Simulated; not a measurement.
Input for the program:
Input:
```yaml
crystal:
  periodic: [false, false, false]
  atoms:
    - {symbol: Te, position_ang: [0.00032481, 0.04216110, 0.00320842]}
    - {symbol: H, position_ang: [-1.19452433, -1.08581749, -0.09962749]}
    - {symbol: H, position_ang: [2.11948130, -2.02553659, -0.12354492]}
basis:
  gaussian:
    orbitals: def2-SVP
hamiltonian:
  xc: hf
total_charge: 1
correlation: {active_space: {window: {electrons: 3, orbitals: 4}}}
magnetization: {spin_polarized: false, initial_magnetization: 1}
```

Q: Predict the number of basis functions from CASSCF(3,4)/def2-SVP.

A: 36

Q: What total energy does CASSCF(3,4)/def2-SVP give?

A: -267.778953 Ha
